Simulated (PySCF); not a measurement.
These are PySCF with PBE-D3(BJ)/def2-TZVP // r2SCAN-D4/def2-TZVP values and carry that method's errors. Isolated molecules, 0 K electronic values unless said otherwise. One relaxed conformer stands for a flexible species; it need not be the lowest. Excitations are Tamm–Dancoff values on a coarser integration grid. The basis has no diffuse functions, so Rydberg states are missing or too high.

Reference species (SMILES): `[OH][Al]([OH])[OH]` (neutral, multiplicity 1).

- S1–T1 gap (TDA) = 0.24 eV
- S1 oscillator strength = 0.000

Changed species: `[CH3][Al]([OH])[CH3]` (C–Al–O–H torsion 2°) (1 of 3 CH3 replaced by OH; the reference has 3 of 3 CH3 replaced by OH).

Question: Predict the effect on the S1–T1 gap (TDA) and S1 oscillator strength.

Answer: the S1–T1 gap (TDA) rises by 0.05 eV, to 0.29 eV; the S1 oscillator strength hardly moves.
